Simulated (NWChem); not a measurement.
System: GaH4SF; SMILES of its parts S.[F][GaH2]

```xyz
7

Ga     0.3780     0.7638     0.0090
H      1.0004     1.0010     1.4227
H      1.0023     0.9513    -1.4139
F     -1.4120     0.8423     0.0059
S      0.0200    -1.8634     0.0490
H     -1.2548    -1.4155     0.1669
H     -0.0788    -1.9795    -1.2937
```
Atoms are numbered in this order, from 1.

All runs: NWChem. Coordinates come from a PBE0/def2-SVP optimisation. Level M06-L/def2-SVP: energy and gradient on several grids; changes count from the extra-fine grid, which is no exact limit either.

| grid | size of the energy change (μHa) | largest change of a gradient component (μHa/bohr) | time, medium = 1 (rough) |
|---|---|---|---|
| xcoarse | 7000 | 10000 | about 1 |
| coarse | 500 | 1000 | about 1 |
| medium | 40 | 500 | about 1 |
| fine | < 10 | 300 | about 1 |
| xfine | < 10 | < 30 | 2 |
